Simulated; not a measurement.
Cm49+, configuration [Kr] 4d10 4f1. Calculated with a radial shooting solver on a logarithmic mesh with Libxc functionals: non-relativistic Kohn-Sham, PBE, spin-polarised, spherical densities, point nucleus; open shells are filled with parallel spins first (spin-orbit coupling, left out, can overturn this in heavy ions); relativity is left out, which matters for an element this heavy.

Normalised radial functions P(r) = r R(r), r in bohr:

r          4s down  4p down   4f up
0.0007472   0.1209   0.0027  0.0000
0.0009499   0.1506   0.0043  0.0000
0.001208    0.1867   0.0069  0.0000
0.001535    0.2297   0.0110  0.0000
0.001952    0.2799   0.0174  0.0000
0.002481    0.3371   0.0275  0.0000
0.003154    0.3994   0.0430  0.0000
0.004009    0.4631   0.0666  0.0000
0.005097    0.5215   0.1021  0.0000
0.006479    0.5637   0.1541  0.0001
0.008237    0.5739   0.2282  0.0002
0.01047     0.5314   0.3296  0.0006
0.01331     0.4137   0.4607  0.0015
0.01692     0.2027   0.6165  0.0035
0.02151    -0.1015   0.7774  0.0082
0.02735    -0.4623   0.9010  0.0189
0.03477    -0.7880   0.9181  0.0419
0.0442     -0.9316   0.7427  0.0893
0.05618    -0.7350   0.3119  0.1812
0.07142    -0.1365  -0.3408  0.3463
0.0908      0.6903  -1.0093  0.6154
0.1154      1.2874  -1.3186  1.0012
0.1467      1.1201  -0.9110  1.4634
0.1865      0.0439   0.2120  1.8788
0.2371     -1.3604   1.4893  2.0621
0.3015     -2.1324   2.1217  1.8686
0.3832     -1.8371   1.7896  1.3350
0.4872     -0.9807   0.9641  0.7089
0.6193     -0.3159   0.3201  0.2589
0.7873     -0.0560   0.0596  0.0584
1.001      -0.0048   0.0054  0.0071

4s down: eigenvalue -3250.1 eV, 3 radial nodes at r = 0.0200, 0.0745, 0.188 bohr, <r> = 0.321 bohr, 90 % of the charge inside 0.453 bohr. 4p down: eigenvalue -3116.4 eV, 2 radial nodes at r = 0.0635, 0.179 bohr, <r> = 0.317 bohr, 90 % of the charge inside 0.451 bohr. 4f up: eigenvalue -2567.8 eV, 0 radial nodes, <r> = 0.276 bohr, 90 % of the charge inside 0.410 bohr.

Timing: the run behind this took 0.17 s of wall time on one thread (processor not recorded).
